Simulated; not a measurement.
An input meant for Ti(1,3-C5H3Me2)Cl3 (C₇H₉Cl₃Ti) (charge 0, singlet).

```yaml
crystal:
  periodic: [false, false, false]
  atoms:
    - {symbol: Ti, position_ang: [0.226666, 0.404015, -2.762608]}
    - {symbol: C, position_ang: [3.973776, -2.968788, 1.082134]}
    - {symbol: C, position_ang: [1.932391, -1.019291, 1.086766]}
    - {symbol: C, position_ang: [-0.717764, -1.480663, 1.147354]}
    - {symbol: C, position_ang: [-2.032879, 0.863867, 1.041477]}
    - {symbol: C, position_ang: [-4.833056, 1.214936, 0.987687]}
    - {symbol: C, position_ang: [-0.161971, 2.804050, 0.946097]}
    - {symbol: C, position_ang: [2.255864, 1.655680, 0.975359]}
    - {symbol: H, position_ang: [5.689338, -2.250371, 0.157740]}
    - {symbol: H, position_ang: [4.466831, -3.509804, 3.034681]}
    - {symbol: H, position_ang: [3.365278, -4.688565, 0.084330]}
    - {symbol: H, position_ang: [-1.601754, -3.341448, 1.155132]}
    - {symbol: H, position_ang: [-5.589808, 1.309194, 2.929573]}
    - {symbol: H, position_ang: [-5.346170, 2.973958, 0.007700]}
    - {symbol: H, position_ang: [-5.769258, -0.370141, 0.019250]}
    - {symbol: H, position_ang: [-0.546098, 4.819004, 0.753916]}
    - {symbol: H, position_ang: [4.063742, 2.629453, 0.809398]}
    - {symbol: Cl, position_ang: [4.032328, 0.637455, -4.530638]}
    - {symbol: Cl, position_ang: [-1.998826, 3.457225, -4.603574]}
    - {symbol: Cl, position_ang: [-1.408650, -3.139726, -4.321792]}
basis:
  gaussian: {orbitals: def2-mTZVPP}
hamiltonian: {xc: {name: r2SCAN}, dispersion: d4}
accuracy: high
scf: {omitted_lower_state_checks: [starts]}
```

```sh
$ dft run in.yaml --threads 6 --pin off --events-out ev --progress --plain --max-ram 7833MiB
```

Output, abridged:

```
Functional definition: r2SCAN
5760 factors; integrals over basis functions are off by at most 2.3e-7 eV
mean field evaluation 1: about -67952.0357 eV, gradient 8.7e1 eV
mean field evaluation 2: about -65153.1337 eV, gradient 9.9e2 eV
mean field evaluation 4: about -66391.3571 eV, gradient 7.1e2 eV
mean field evaluation 8: about -68007.1681 eV, gradient 5.0e0 eV
mean field evaluation 16: about -68007.8502 eV, gradient 8.4e-1 eV
mean field evaluation 32: about -68007.8526 eV, gradient 2.8e-8 eV
mean field -68007.85260094 eV, -2499.2424857064 hartree, gradient 3.6e-8 eV, S^2 0.000000; 0 other end points of the search recorded, 0 dependent functions left out
reference -68007.85260266 eV, -2499.2424857696 hartree; 62, 62 occupied and 230, 230 virtual orbitals, 5760 factors
Total energy: -68008.03055813 eV, -2499.2490255125 hartree
Checks for a lower state left out: starts
```

In this input the coordinates are in bohr but typed as ångström. The calculation finished and met its thresholds. The result belongs to that input, not to the species as meant.

Timing: the calculation behind this (20 atoms in its input) took 72 s (wall time) on 6 threads of Intel Xeon 6975P-C. The host was shared, so the time is rough. The program was a development build.
